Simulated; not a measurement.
Tb+, configuration [Xe] 4f9 6s1 (the NIST ground configuration). All-electron calculation, Dirac Kohn-Sham, OLYP, spin-unpolarised, spherical densities, point nucleus; open shells are shared between the two j in proportion to 2j + 1. Program: a radial shooting solver on a logarithmic mesh with Libxc functionals.

Normalised radial functions P(r) = r R(r) (large component), r in bohr:

r,5p3/2,4f5/2
0.00123,0.0009,0.0000
0.001667,0.0017,0.0000
0.002278,0.0030,0.0000
0.003087,0.0052,0.0000
0.004184,0.0091,0.0000
0.005715,0.0159,0.0000
0.007746,0.0268,0.0000
0.01058,0.0447,0.0000
0.01434,0.0710,0.0001
0.01959,0.1087,0.0004
0.02655,0.1536,0.0012
0.03628,0.1969,0.0036
0.04916,0.2120,0.0099
0.06663,0.1652,0.0257
0.09103,0.0254,0.0640
0.1234,-0.1703,0.1424
0.1685,-0.3031,0.2903
0.2284,-0.2015,0.5112
0.3121,0.1497,0.7834
0.4229,0.4423,1.0036
0.5778,0.3122,1.0734
0.783,-0.2233,0.9611
1.061,-0.7513,0.7391
1.45,-0.9073,0.4929
1.965,-0.6765,0.2901
2.684,-0.3287,0.1455
3.638,-0.1063,0.0640
4.97,-0.0192,0.0219
6.736,-0.0018,0.0057
9.202,-0.0001,0.0009
12.47,0.0000,0.0001

5p3/2: eigenvalue -29.934 eV, 3 radial nodes at r = 0.0950, 0.277, 0.700 bohr, <r> = 1.59 bohr, 90 % of the charge inside 2.35 bohr. 4f5/2: eigenvalue -9.982 eV, 0 radial nodes, <r> = 0.884 bohr, 90 % of the charge inside 1.55 bohr.

Time and hardware: the calculation behind this needed 0.45 s on one thread (processor not recorded).
